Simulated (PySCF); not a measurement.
Species: C2H4Cl2NSi2 (doublet state).
SMILES with atom numbers: `[NH2:1][Si@@H:2]1[C:3]=[C:4]([Cl:5])[Si@@H:6]1[Cl:7]` (hydrogens: H8, H9 on N1; H10 on Si2; H11 on Si6)

Cartesian coordinates in Å at the GFN2-xTB level; atoms count from 1:
```xyz
11
C2H4Cl2NSi2 angstrom
N      1.882   -0.925   -0.749
Si     1.020    0.389   -0.045
C      0.075    0.174    1.594
C     -1.213    0.263    1.315
Cl    -2.562    0.162    2.373
Si    -1.238    0.543   -0.614
Cl    -2.192   -0.985   -1.531
H      2.849   -1.074   -0.509
H      1.418   -1.811   -0.874
H      1.955    1.507   -0.086
H     -1.988    1.761   -0.900
```

The hyperfine couplings belong to this conformer and change with its torsions.

Computed with PySCF, UKS B3LYP, pcH-1 on C Cl H N Si, non-relativistic, mean-field spin-orbit, GIAO. Isolated species at its GFN2-xTB geometry (one conformer only). Couplings are sensitive to structure, and on GFN2-xTB geometries they can be far from those on DFT ones. No stability test was run, so a lower SCF solution isn't excluded.

Computed for the main isotopes (class means, splittings of 0.05 mT or more): g = 2.0001; H11 1H +81.0 MHz (2.89 mT); Cl5 35Cl +20.6 MHz (0.74 mT); Cl7 35Cl +6.7 MHz (0.24 mT); H10 1H -3.6 MHz (0.13 mT); 64 first-order lines, 5.96 mT wide.

(1) What changes when 35Cl at Cl5 is replaced by 37Cl?

(2) What changes when 1H at H10 is replaced by 2H?

(3) Give position and intensity of the satellites from 29Si at Si6.

(4) Give position and intensity of the satellites from 13C at C3.

(5) What share of a natural sample holds the main isotope at every one of Cl5, Cl7?

Answers

(1) The spin density stays the same (vibrational effects aside), so a scales with the nuclear g factor: 0.45608/0.54792 = 0.8324, so a goes from +20.6 to +17.2 MHz (0.614 mT). Both isotopes have I = 3/2, so the 1:1:1:1 quartet keeps its form. The spectrum then has 64 first-order lines over 5.59 mT.

(2) Only the nuclear moment changes in this model. The ratio of g factors is 0.85744/5.58569 = 0.1535, so a goes from -3.6 to -0.6 MHz (0.020 mT). The spin goes from 1/2 to 1, so the 1:1 doublet becomes a 1:1:1 triplet. The spectrum then has 96 first-order lines over 5.87 mT, counting the new splitting although it is under 0.05 mT.

(3) a = -265.9 MHz, or 9.50 mT in magnitude, and I = 1/2, so to first order each main line has two satellites, at ±4.75 mT. The isotope's abundance is about 4.7 %, shared among 2 lines, so each has 2.5 % of the main line's intensity. At 340 mT second-order shifts move them to lower field by up to 0.07 mT.

(4) a = +253.1 MHz, or 9.04 mT in magnitude, and I = 1/2, so to first order each main line has two satellites, at ±4.52 mT. The isotope's abundance is about 1.07 %, shared among 2 lines, so each has 0.54 % of the main line's intensity. At 340 mT second-order shifts move them to lower field by up to 0.06 mT.

(5) 0.758 × 0.758 = 57 % (35Cl). The rest hold 37Cl at one site or more and give patterns of their own.

Main isotope only: 35Cl (natural samples also hold 24 % 37Cl, magnetic too, which adds its own pattern).

On Arm Neoverse N1, one thread (shared host), this took 2.2 min wall (grids of density and orbitals included) and 0.97 GiB of memory at its peak.
